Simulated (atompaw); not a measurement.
**Logarithmic derivatives: lead (Pb), PAW (atompaw)**

- Element: Pb
- Generator: atompaw 4.2.0.5
- Type: PAW
- Functional: PBE
- Relativity: scalar-relativistic
- Frozen core: [Xe] 4f14
- Valence charge: 14
- Reference configuration: 5d10 6s2 6p2
- Partial waves: 6s (bound): rc 1.95 bohr; 6s channel at 3.8 Ry: rc 1.75 bohr; 6p (bound): rc 1.95 bohr; 6p channel at 2.54 Ry: rc 1.95 bohr; 5d (bound): rc 1.50 bohr; 5d channel at -1.1 Ry: rc 1.95 bohr
- Local potential: bessel scheme, radius 1.65 bohr
- Core correction: smooth core density matched at 1.40 bohr
- Augmentation charge: besselshape compensation charge, radius 1.75 bohr; PAW radius 1.95 bohr; waves and projectors: custom rrkj gramschmidtortho

The phase is arctan(r·u′/u) with u = r·R(r), unwrapped; energies in Ry, scanned from -4 to 5 Ry. A pole is an energy at which the radial function vanishes at the test radius. The pseudo phase is shifted by a multiple of π to meet the all-electron one at the reference energy, and phase errors are pseudo minus all-electron; the curves can meet again beyond the range given. Levels narrower than the energy grid can be missing from the lists of poles.

```json
{"channel": "s", "radius (bohr)": "1.96", "reference energy (Ry)": "-0.88", "poles, all-electron": "4.12", "poles, pseudo": "4.11", "unbroken range about the reference energy with phases within 0.05 rad": "the whole range", "phase error 1 Ry above the reference energy (rad)": "-0.001"}
{"channel": "p", "radius (bohr)": "1.96", "reference energy (Ry)": "-0.26", "poles, all-electron": "none", "poles, pseudo": "-0.86", "unbroken range about the reference energy with phases within 0.05 rad": "above -0.8", "phase error 1 Ry above the reference energy (rad)": "+0.004"}
{"channel": "d", "radius (bohr)": "1.96", "reference energy (Ry)": "-1.56", "poles, all-electron": "-0.72", "poles, pseudo": "-0.72", "unbroken range about the reference energy with phases within 0.05 rad": "below 4.1", "phase error 1 Ry above the reference energy (rad)": "-0.000"}
```

Note: ghost state, extra bound levels that the all-electron valence spectrum of the same l lacks: p at -11.8 eV. A true bound ghost makes a file unfit for plane-wave use.

Phases in the s channel:

| E (Ry) | all-electron | pseudo |
| --- | --- | --- |
| -4.00 | 1.217 | 1.214 |
| -3.52 | 1.174 | 1.171 |
| -3.04 | 1.115 | 1.113 |
| -2.56 | 1.031 | 1.029 |
| -2.08 | 0.899 | 0.898 |
| -1.60 | 0.677 | 0.676 |
| -1.12 | 0.283 | 0.283 |
| -0.64 | -0.287 | -0.288 |
| -0.16 | -0.775 | -0.776 |
| 0.32 | -1.063 | -1.065 |
| 0.80 | -1.229 | -1.230 |
| 1.28 | -1.332 | -1.333 |
| 1.76 | -1.402 | -1.403 |
| 2.24 | -1.453 | -1.453 |
| 2.72 | -1.492 | -1.492 |
| 3.20 | -1.523 | -1.524 |
| 3.68 | -1.550 | -1.550 |
| 4.16 | -1.573 | -1.573 |
| 4.64 | -1.594 | -1.594 |

Time and hardware: the atompaw run behind this took 16 s on one thread (processor not recorded).
